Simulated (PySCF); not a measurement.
Some computed properties have been withheld. Give your best values.

Compound: C₆H₂₁BN₃P.
InChI=1S/C6H21BN3P/c1-8(2)11(7,9(3)4)10(5)6/h1-7H3

Conformer (atom-mapped SMILES and torsion angles): `[BH3-:1][P+:2]([N:3]([CH3:4])[CH3:5])([N:6]([CH3:7])[CH3:8])[N:9]([CH3:10])[CH3:11]`: B1–P2–N3–C4 174°, B1–P2–N6–C7 69°, B1–P2–N9–C10 -174°.

```tsv
property	level	value
rotational constants A, B, C	PBE0-D3(BJ)/def2-SVP	?
dipole moment	PBE0/def2-SVPD	4.57 D
HOMO energy	PBE0/def2-SVPD	-6.45 eV
LUMO energy	PBE0/def2-SVPD	?
lowest singlet excitation	TDDFT PBE0/def2-SVPD	5.74 eV (216 nm, f = 0.008)
lowest triplet excitation (Tamm–Dancoff)	TDA PBE0/def2-SVPD	5.65 eV
static isotropic polarisability	PBE0/def2-SVPD	?
electronic spatial extent ⟨r²⟩ about the centre of nuclear charge	PBE0/def2-SVPD	2077 bohr²
13C chemical shifts (computed TMS as zero) by class	GIAO PBE0/pcSseg-1	?
1H chemical shifts (computed TMS as zero) by class	GIAO PBE0/pcSseg-1	2.48 (18 H), 0.72 (3 H) ppm
isotropic shieldings of nuclei other than C and H, by class	GIAO PBE0/pcSseg-1	?
```

Electronic properties: PySCF, gas phase, density fitting. The structure is a single PBE0-D3(BJ)/def2-SVP conformer in the gas phase; no vibrational or solvent corrections. NMR classes are plain means over equivalent atoms (diastereotopic ones count apart unless rotation or inversion swaps them), as if these changed places fast; in this geometry the members of some classes differ.

**Question.** What is the LUMO energy?

**Answer.** 0.33 eV.

**Question.** What is the static isotropic polarisability?

**Answer.** 141.6 au.

**Question.** Give the 13C chemical shifts (computed TMS as zero) by class.

**Answer.** 36.8 (6 C) ppm.

**Question.** Give the isotropic shieldings of nuclei other than C and H, by class.

**Answer.** 152 (1 B), 220 (3 N), 214 (1 P) ppm.

**Question.** Give the rotational constants A, B, C.

**Answer.** 0.983, 0.922, 0.754 GHz.

With B = h/(8π²I), that is 505.379 GHz u Å² over I, the principal moments of inertia are 513.9, 548.0 and 669.9 u Å² (most abundant isotopes); the inertial defect Ic − Ia − Ib is -392.0 u Å² (zero for a rigid planar frame, negative otherwise). No computed singlet falls in the visible range (750 to 380 nm, 1.65 to 3.26 eV); S1 lies 2.48 eV above its blue end. In atomic units the dipole is 1.80 e·bohr (1 au = 2.5417 D).

Wall time of the runs with 32 atoms in the input: PBE0/pcSseg-1 NMR shielding, 1.9 min; TDDFT PBE0/def2-SVPD, 5.5 min; PBE0-D3(BJ)/def2-SVP geometry optimisation, 8.8 min. They ran on one thread of Arm Neoverse V1. This isn't a like-for-like benchmark. The hosts were shared with other jobs.
